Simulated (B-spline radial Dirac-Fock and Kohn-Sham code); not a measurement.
## Satellites and hypersatellites of the K lines of Hs⁹⁴⁺

System: the Hs⁹⁴⁺ ion in the configuration [Ne] 3s2 3p2 (predicted ground configuration).

These are calculated numbers from a B-spline atomic structure program; the model is ΔSCF Dirac-Fock with Breit, self-energy and vacuum polarisation, finite nucleus, configuration average. Each two-hole energy is an average over J within one jj subconfiguration, not an observable level; in light atoms, where LS coupling holds, the j-resolved values are not observed lines, and for a K spectator the Kα1 hypersatellite is nearly forbidden. Electron correlation is not included.

Lines without a spectator: Kα2 (K-L2) 139733.3 eV, Kα1 (K-L3) 148650.7 eV. Shifts in eV with one spectator hole (a dash: not computed, or left out as unreliable):

```
spectator hole      Kα2      Kα1
        K (1s)  +1928.1  +2301.5
    L2 (2p1/2)   +314.6   +502.4
    L3 (2p3/2)   +129.0   +184.8
```
